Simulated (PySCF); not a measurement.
Compound: Cu(py)(SeMe), C₆H₈CuNSe (singlet state).
Cartesian coordinates in Å at the PBE0-D3(BJ)/def2-SVP level; atoms count from 1:
```
atom  x, y, z in Å
Cu1    0.085   -0.447   -1.522
N2     0.154   -0.485    0.416
C3    -0.827   -1.071    1.118
C4    -0.825   -1.117    2.507
C5     0.234   -0.530    3.195
C6     1.252    0.079    2.466
C7     1.174    0.078    1.078
H8    -1.638   -1.516    0.537
H9    -1.645   -1.607    3.034
H10    0.265   -0.548    4.287
H11    2.103    0.551    2.961
H12    1.953    0.540    0.467
Se13   0.031   -0.487   -3.770
C14   -0.509    1.374   -4.113
H15   -1.501    1.588   -3.693
H16   -0.555    1.509   -5.203
H17    0.221    2.087   -3.705
```

Computed with TDDFT CAM-B3LYP/def2-SVPD, vertical, gas phase, core orbitals frozen in the response (PySCF 2.14.0, density-fitted response routines). Relativistic effects, spin–orbit coupling among them, are left out although an element past zinc is present.

Orbital energies (eV): HOMO-3 -8.75, HOMO-2 -8.42, HOMO-1 -7.05, HOMO -6.00, LUMO -1.14, LUMO+1 -0.52, LUMO+2 0.49.

Lowest singlets, with some entries withheld (?).

| state | E (eV) | f | main configurations (H = HOMO, L = LUMO) |
| --- | --- | --- | --- |
| S1 | 2.95 | ? | H→L (95%) |
| S2 | 3.68 | ? | H-1→L (66%), H→L+1 (17%), H-2→L (12%) |
| S3 | 3.71 | ? | H→L+1 (82%), H-1→L (14%) |
| S4 | 3.92 | ? | H→L+2 (46%), H→L+3 (40%) |
| S5 | 4.14 | ? | H→L+3 (37%), H→L+5 (23%), H→L+2 (18%) |
| S6 | 4.49 | ? | H-1→L+1 (87%), H-2→L+1 (10%) |
| S7 | 4.50 | ? | H-2→L (72%), H-1→L (15%) |
| S8 | 4.72 | ? | H→L+5 (26%), H→L+4 (22%), H→L+6 (15%) |
| S9 | 4.73 | ? | H-5→L (35%), H-3→L (32%) |
| S10 | 4.74 | ? | H-4→L (88%) |
| S11 | 4.79 | ? | H-3→L (41%), H-5→L (40%) |
| S12 | 5.10 | ? | H-6→L (88%) |
| S13 | 5.18 | ? | H-1→L+3 (53%), H-1→L+2 (20%) |
| S14 | 5.25 | ? | H-2→L+1 (66%), H-8→L (15%) |
| S15 | 5.26 | ? | H-1→L+2 (24%), H-1→L+3 (18%), H-1→L+5 (14%) |

**Question.** Fill in the withheld entries.

**Answer.** 
- S1: f = 0.0035
- S2: f = 0.0015
- S3: f = 0.0008
- S4: f = 0.018
- S5: f = 0.017
- S6: f = 0.0001
- S7: f = 0.014
- S8: f = 0.012
- S9: f = 0.032
- S10: f = 0.0023
- S11: f = 0.015
- S12: f = 0.0036
- S13: f = 0.163
- S14: f = 0.0049
- S15: f = 0.170

**Question.** Where do the lowest triplets lie (Tamm–Dancoff)?

**Answer.** T1 2.93 eV, H→L (94%); T2 3.61 eV, H-1→L (74%), H-2→L (15%); T3 3.70 eV, H→L+1 (97%); T4 3.75 eV, H→L+3 (41%), H→L+2 (40%). E(S1) − E(T1) = +0.02 eV.

**Question.** Which level carries the most intensity, and what share of the listed sum of f?

**Answer.** S15, with f = 0.170 of 0.458, 37%.

**Question.** How far apart are S4 and S5, in eV and cm⁻¹?

**Answer.** 4.141 − 3.923 = 0.218 eV, or about 1760 cm⁻¹.

Cost: the TDDFT CAM-B3LYP/def2-SVPD run behind this (17 atoms in its input) needed 72 s on 2 threads of AMD EPYC 9R45, with a peak memory of 1.9 GiB. The host was shared with other jobs.
